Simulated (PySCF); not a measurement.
Correlation energy of Pd⁺ (palladium, charge +1)

[Kr] 4d8 5p1, one real determinant (an excited configuration). All numbers are calculated (PySCF 2.14, a scalar-relativistic core potential, in aug-cc-pwCVDZ-PP with ECP28MDF). Frozen: 4s2 4p6; 9 electrons correlated.

| level | correlation energy (mhartree) |
| --- | --- |
| CCSD | -225.19 |
| (T) | -5.49 |
| CCSD(T) | -230.68 |

Diagnostics: T1 = 0.013, D1 = 0.0523, largest double amplitude 0.036.

The real determinant used has ⟨L²⟩ near 14 against 20 for a pure G term, so it mixes terms.

Cost of the coupled-cluster step: about 22 core-seconds, for 9 correlated electrons.

The reference is one real determinant that mixes LS terms of this configuration.
